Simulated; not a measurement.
Results of a calculation; reference values are marked as such.
Zr III, configuration [Ar] 3d10 4s1.5 4p6 4d2 4f0.5 (fractional occupations, a model configuration). Level of theory: Dirac Kohn-Sham, HCTH/407, spin-unpolarised, spherical densities, finite nucleus; open shells are shared between the two j in proportion to 2j + 1; Fermi nuclear charge, rms radius 4.2694 fm (a radial shooting solver on a logarithmic mesh with Libxc functionals).

Unscreened Slater integrals over Kohn-Sham orbitals (eV). Large and small components are both included.

\begin{tabular}{lr}
integral & value \\ \hline
F0(4f7/2,4f7/2) & 4.2555 \\
F2(4f7/2,4f7/2) & 2.2117 \\
F4(4f7/2,4f7/2) & 1.4354 \\
F6(4f7/2,4f7/2) & 1.0479 \\
F0(4f7/2,4f5/2) & 4.2557 \\
F2(4f7/2,4f5/2) & 2.2117 \\
F4(4f7/2,4f5/2) & 1.4354 \\
G2(4f7/2,4f5/2) & 2.2117 \\
G4(4f7/2,4f5/2) & 1.4353 \\
G6(4f7/2,4f5/2) & 1.0479 \\
F0(4f7/2,4d5/2) & 5.4734 \\
F2(4f7/2,4d5/2) & 1.2650 \\
F4(4f7/2,4d5/2) & 0.58344 \\
G1(4f7/2,4d5/2) & 0.91238 \\
G3(4f7/2,4d5/2) & 0.52367 \\
G5(4f7/2,4d5/2) & 0.35838 \\
F0(4f7/2,4d3/2) & 5.4755 \\
F2(4f7/2,4d3/2) & 1.2535 \\
G3(4f7/2,4d3/2) & 0.51495 \\
G5(4f7/2,4d3/2) & 0.35236 \\
F0(4f5/2,4f5/2) & 4.2559 \\
F2(4f5/2,4f5/2) & 2.2118 \\
F4(4f5/2,4f5/2) & 1.4354 \\
F0(4f5/2,4d5/2) & 5.4741 \\
F2(4f5/2,4d5/2) & 1.2655 \\
F4(4f5/2,4d5/2) & 0.58373 \\
G1(4f5/2,4d5/2) & 0.91285 \\
G3(4f5/2,4d5/2) & 0.52393 \\
G5(4f5/2,4d5/2) & 0.35855 \\
F0(4f5/2,4d3/2) & 5.4762 \\
F2(4f5/2,4d3/2) & 1.2540 \\
G1(4f5/2,4d3/2) & 0.89815 \\
G3(4f5/2,4d3/2) & 0.51531 \\
F0(4d5/2,4d5/2) & 13.098 \\
F2(4d5/2,4d5/2) & 6.5847 \\
F4(4d5/2,4d5/2) & 4.2950 \\
F0(4d5/2,4d3/2) & 13.145 \\
F2(4d5/2,4d3/2) & 6.6083 \\
G2(4d5/2,4d3/2) & 6.6068 \\
G4(4d5/2,4d3/2) & 4.3097 \\
F0(4d3/2,4d3/2) & 13.193 \\
F2(4d3/2,4d3/2) & 6.6328 \\
\end{tabular}

The run behind this needed 0.17 s of wall time on one thread (processor not recorded).
